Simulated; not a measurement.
CHO$_{2}$, doublet, geometry from GFN2-xTB.

The program was given this input:
Input:
```yaml
crystal:
  periodic: [false, false, false]
  atoms:
    - {symbol: O, position_ang: [1.15623491, -0.01312691, 0.00983414]}
    - {symbol: C, position_ang: [-0.02457140, 0.19152173, 0.00045866]}
    - {symbol: O, position_ang: [-1.11548103, -0.30452915, -0.01059486]}
    - {symbol: H, position_ang: [-0.17860263, 1.39211811, 0.00333384]}
basis:
  gaussian:
    orbitals: 6-31G__.json
hamiltonian:
  xc: {name: PBE0-DH}
magnetization: {spin_polarized: true, initial_magnetization: 1}
```
The basis file holds 6-31G** in the JSON format of the Basis Set Exchange.

Task: What does this run give for the total energy, number of basis functions, unscaled MP2 correlation energy (of which PBE0-DH adds 1/8 to the total), SCF-reference <S^2>?

Result: 
| Quantity | Value |
|---|---|
| total energy | -188.845907 Ha |
| number of basis functions | 50 |
| MP2 correlation energy, unscaled | -0.6310 Eh |
| SCF-reference <S^2> | 0.763 |
